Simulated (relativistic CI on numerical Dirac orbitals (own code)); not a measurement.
# What each ingredient does to the levels of Ra XII

Base calculation: Dirac-Coulomb-Breit CI, orbitals from a KLI potential per configuration, model QED, unscaled Slater integrals.

Configurations in the expansion (outside the closed core [Kr] 4d10 4f14): 5s²5p⁶5d⁹, 5s²5p⁶5d⁸6s, 5s²5p⁶5d⁸5f, 5s²5p⁵5d¹⁰, 5s²5p⁶5d⁸6p, 5s²5p⁶5d⁸5g, 5s²5p⁶5d⁷6s6p, 5s²5p⁶5d⁷5f6s, 5s5p⁶5d¹⁰, 5s²5p⁵5d⁹5f, 5s²5p⁶5d⁸6d, 5s²5p⁶5d⁸7s, 5s²5p⁶5d⁸7p, 5s²5p⁶5d⁸6f, 5s²5p⁶5d⁷6s², 5s²5p⁶5d⁶5f6s², 5s²5p⁶5d⁶6s²6p, 5s²5p⁶5d⁶5g6s². Double excitations out of closed p, d and f shells are left out; levels of such configurations are missing from the list, as are those of other unlisted configurations, and high levels can miss mixing partners.

Variants: (1) P86 correlation estimate; (2) only the first 3 configurations. Shifts of the energy above 5s²5p⁶5d⁹ ²D5/2, in cm⁻¹, for the lowest level and the first level of each name with at least 55 % of one term (blank where a level changes its place among those of its configuration and J or its character, or is not in the variant):

```csv
Level,Base,Δ(1),Δ(2)
5s²5p⁶5d⁹ ²D5/2,0,0,0
5s²5p⁶5d⁹ ²D3/2,48057,-2,-757
5s²5p⁶5d⁸6s ⁴F9/2,417275,+6565,-6813
5s²5p⁶5d⁸6s ⁴P1/2,462435,+6568,-6363
5s²5p⁶5d⁸6s ⁴F7/2,466566,+6566,-6654
5s²5p⁶5d⁸6s ⁴F5/2,466634,+6566,-6693
5s²5p⁶5d⁸6s ⁴P3/2,479491,+6567,-6520
5s²5p⁶5d⁸6s ²G9/2,491460,+6568,-6456
5s²5p⁶5d⁸6s ²G7/2,493111,+6569,-6343
5s²5p⁶5d⁸6s ²P1/2,494629,+6572,-5952
5s²5p⁶5d⁸6s ²S1/2,565031,+6570,-6235
5s²5p⁶5d⁸6p ⁴G°7/2,615357,+8621,
5s²5p⁶5d⁸6p ⁴P°1/2,631154,+8570,
5s²5p⁶5d⁸6p ²H°9/2,638932,+8594,
5s²5p⁶5d⁸6p ²F°7/2,643328,+8567,
5s²5p⁶5d⁸6p ⁴G°11/2,652727,+8592,
5s²5p⁶5d⁸6p ⁴F°9/2,659590,+8535,
5s²5p⁶5d⁸5f ⁴F°9/2,686032,+3728,-7100
5s²5p⁶5d⁸5f ⁴I°15/2,690233,+3614,-6888
```

At this charge transitions that keep the count of f electrons are usually good to a few per cent. Terms inside the open d or f shell come out 10 to 20 % too wide with unscaled integrals. Levels and lines within the n = 5 or 6 shells can be off by up to 10 % or somewhat more, and those that change n by about 2 %, since core polarisation is missing. Levels that differ in their count of f electrons can be misplaced by several ten thousand cm⁻¹, since the correlation energy of f electrons is missing or only estimated; rates across such gaps can be off by orders of magnitude.

Ionisation energy from one configuration of each of the two ions, the ground ones as tabulated or assumed: base 226.647 eV; P86 correlation estimate 228.398 eV. The NIST ASD value (theoretical) is 227 ± 2.5 eV.

LS names give the leading component of a level, which can be under half, so a name can repeat, a term be missing and a line seem to break the LS rules.

Timing: 3 timed runs behind this took 0.21 to 1.8 s of wall time each, on one thread of Intel Xeon 6975P-C (Granite Rapids). The hosts were shared with other jobs.
